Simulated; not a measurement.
```yaml
crystal:
  periodic: [false, false, false]
  atoms:
    - {symbol: C, position_ang: [-0.895518, 1.417719, -0.242686]}
    - {symbol: C, position_ang: [0.237478, 0.331852, 0.368312]}
    - {symbol: N, position_ang: [-0.369743, -1.161023, 0.821672]}
    - {symbol: Si, position_ang: [0.961089, -1.348914, -0.568609]}
    - {symbol: H, position_ang: [-1.620409, 0.877838, -1.066290]}
    - {symbol: H, position_ang: [-1.612067, 1.852598, 0.653108]}
    - {symbol: H, position_ang: [-0.341672, 2.366773, -0.782397]}
    - {symbol: H, position_ang: [1.012108, 0.834726, 1.171061]}
    - {symbol: H, position_ang: [-0.213192, -1.458434, 1.901236]}
    - {symbol: H, position_ang: [2.492989, -1.871707, -0.199321]}
    - {symbol: H, position_ang: [0.422187, -1.905266, -2.033013]}
basis:
  gaussian: {orbitals: cc-pVTZ, final_grid: {core_spheres: 1, valence_spheres: 1, degree: 3}}
magnetization: {spin_polarized: true, initial_magnetization: 0}
hamiltonian: {xc: {name: PBE}}
output: {forces: true}
```

```sh
$ dft run in.yaml --threads 2 --pin off --events-out ev --progress --plain --max-ram 4352MiB
```

It prints (some lines left out):

```
Functional definition: PBE
1198 factors; their error is unknown
mean field evaluation 1: about -11531.9533 eV, gradient 5.2e1 eV
mean field evaluation 2: about -11399.5280 eV, gradient 1.3e2 eV
mean field evaluation 4: about -11543.3853 eV, gradient 1.9e1 eV
mean field evaluation 8: about -11544.9929 eV, gradient 2.8e-1 eV
a density is far from that of the atoms, so the factors are made again for it
2002 factors; integrals over basis functions are off by at most 3.0e-4 eV
mean field -11715.30929115 eV, -430.5296755277 hartree, gradient 1.9e-5 eV, S^2 5.922207; 0 other end points of the search recorded, 0 dependent functions left out
reference -11715.30962171 eV, -430.5296876756 hartree; 20, 20 occupied and 202, 202 virtual orbitals, 2002 factors
Total energy: -11715.30962171 eV, -430.5296876756 hartree
Atom 0 at    -0.895518     1.417719    -0.242686 Å, force    23.235399     4.442203     9.711762 eV/Å
Atom 1 at     0.237478     0.331852     0.368312 Å, force   -46.118278    59.332156   -54.569871 eV/Å
Atom 2 at    -0.369743    -1.161023     0.821672 Å, force    70.408082   -18.043566    24.245000 eV/Å
Atom 3 at     0.961089    -1.348914    -0.568609 Å, force    -1.891028   -64.945123    25.407263 eV/Å
Atom 4 at    -1.620409     0.877838    -1.066290 Å, force     2.217726     5.565507     9.042900 eV/Å
Atom 5 at    -1.612067     1.852598     0.653108 Å, force     4.931219    -1.540209    -1.614123 eV/Å
Atom 6 at    -0.341672     2.366773    -0.782397 Å, force    -1.967403    -7.422402    -7.388449 eV/Å
Atom 7 at     1.012108     0.834726     1.171061 Å, force   -12.422288   -23.366876    -1.231623 eV/Å
Atom 8 at    -0.213192    -1.458434     1.901236 Å, force   -24.535492    -9.180052    -5.544508 eV/Å
Atom 9 at     2.492989    -1.871707    -0.199321 Å, force   -20.007794    21.273673    -7.745010 eV/Å
Atom 10 at     0.422187    -1.905266    -2.033013 Å, force     6.149857    33.884689     9.686659 eV/Å
Dipole moment:    -1.727181     1.270446    -0.374230 e Å
```

In this input the integration grid is far too coarse. Self-consistency was reached. The result belongs to that input, not to the molecule as meant.
